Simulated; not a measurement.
```yaml
crystal:
  periodic: [false, false, false]
  atoms:
    - {symbol: S, position_ang: [-2.175878, -1.020933, 1.466653]}
    - {symbol: S, position_ang: [1.105039, -0.851956, -0.342824]}
    - {symbol: S, position_ang: [-1.973915, 1.890098, -1.703936]}
    - {symbol: S, position_ang: [1.172315, 2.218894, 1.225805]}
    - {symbol: Mg, position_ang: [-2.839946, 0.015073, -0.681499]}
    - {symbol: Mg, position_ang: [-0.857402, -2.209473, -0.190140]}
    - {symbol: Mg, position_ang: [-0.184610, 0.274513, 1.603731]}
    - {symbol: Mg, position_ang: [2.869892, 0.559303, 0.732736]}
    - {symbol: Mg, position_ang: [0.182495, 1.539421, -0.943092]}
    - {symbol: I, position_ang: [-2.685929, -2.499422, -2.159372]}
    - {symbol: I, position_ang: [5.387941, 0.084493, 0.991949]}
basis:
  gaussian: {orbitals: def2-TZVP}
magnetization: {spin_polarized: true, initial_magnetization: 2}
hamiltonian: {xc: pbe0, dispersion: d4}
scf: {omitted_lower_state_checks: [starts]}
output: {orbitals: {seedname: orbitals}}
```

```sh
$ dft run in.yaml --threads 4 --pin off --events-out ev --progress --plain --max-ram 6963MiB
```

Problem. Does this run fit into the memory that it is given?

Solution. No. It has 408 basis functions, and the program plans for 8 GiB where 7 GiB are given.

The PBE0-D4/def2-TZVP single point behind this (11 atoms in its input) lasted 8.5 s of wall time on 4 threads of Arm Neoverse V1. The host was shared, and the program was a development build.
